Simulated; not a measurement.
Basis-set extrapolation for C3H10SSi, SMILES `CC(C)([SiH3])S` (PBE0-D4/def2-TZVP geometry, frozen core). Multiplicity 1, RHF reference.

```
                      def2-TZVPP   def2-QZVPP
                 HF  -805.948177  -805.974179
    MP2 correlation    -0.845066    -0.903052
CCSD(T) correlation    -0.951071      not run
```

Energies in hartree. Use E(X) = E(∞) + A·exp(−7.88·√X) for Hartree–Fock and E(X) = E(∞) + B·X^(−2.97) for correlation, with X = 3 and 4, and add CCSD(T) minus MP2 of the smaller set to the MP2 limit.

**Question.** What is the CCSD(T) energy at the basis-set limit?

**Answer.** HF limit: -805.974179 + (-0.026002) × 0.13774 = -805.97776. MP2 limit: -0.903052 + (-0.057986) × 0.74074 = -0.94600. Higher-order term: -0.951071 − (-0.845066) = -0.10601. Total: -807.02977 hartree, 3.55 eV below CCSD(T)/def2-TZVPP.

Wall times of runs on this molecule (15 atoms): PBE0-D4/def2-TZVPP single point, 4.2 s; PBE0-D4/def2-TZVP relaxation, 15 s. They ran on one NVIDIA H100 GPU, with 2 threads of AMD EPYC 7R13. The hosts and some GPUs were shared, so the times are rough. The program was a development build.
